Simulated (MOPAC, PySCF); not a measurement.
C8H6O, SMILES `c1ccc2occc2c1`, neutral singlet in the gas phase. 

Cartesian coordinates (Å):
SMILES: c1ccc2occc2c1
```xyz
15

C     -1.9459    -0.6185     0.0462
C     -1.9578     0.7868    -0.0111
C     -0.7751     1.5184    -0.0537
C      0.4072     0.7886    -0.0366
O      1.6627     1.2955    -0.0708
C      2.5114     0.2372    -0.0367
C      1.8534    -0.9490     0.0189
C      0.4518    -0.6167     0.0204
C     -0.7537    -1.3318     0.0625
H     -2.8955    -1.1574     0.0784
H     -2.9145     1.3141    -0.0224
H     -0.7642     2.6084    -0.0984
H      3.5702     0.4848    -0.0581
H      2.3054    -1.9373     0.0544
H     -0.7554    -2.4231     0.1071
```
Charge 0, spin multiplicity 1.

All levels are single points at this geometry (PBE0-D3(BJ)/def2-SVP); Pople sets use spherical d functions. Orbital energies aren't observables, and empty levels follow the basis.

SVWN5/6-31G* in PySCF gives gap (eV) = 4.07.

Problem. Estimate the gap (eV) from each of these levels: PBE0-D3(BJ)/def2-TZVP in PySCF; ωB97X-D3(BJ)/def2-TZVP in PySCF; B3LYP/3-21G in PySCF; B3LYP/6-311+G** in PySCF; AM1 in MOPAC.

Solution. 
```
level                            gap (eV)
-------------------------------  --------
PBE0-D3(BJ)/def2-TZVP in PySCF       5.78
ωB97X-D3(BJ)/def2-TZVP in PySCF      9.87
B3LYP/3-21G in PySCF                 5.67
B3LYP/6-311+G** in PySCF             5.38
AM1 in MOPAC                         8.98
```
